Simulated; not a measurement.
The gradient vanishes at this geometry of AlBr3 (point group D3h).

```xyz
4

Al     0.0002     0.0000     0.0000
Br    -1.1217     0.0000     1.9425
Br    -1.1217     0.0000    -1.9425
Br     2.2433     0.0000     0.0000
```
Charge 0, spin multiplicity 1.

Problem. A frequency calculation with B3LYP (VWN5)/def2-TZVP, restricted as run follows. What does it show?

Solution. Minimum. Modes (cm⁻¹): 90, 90, 170, 225, 495, 495.
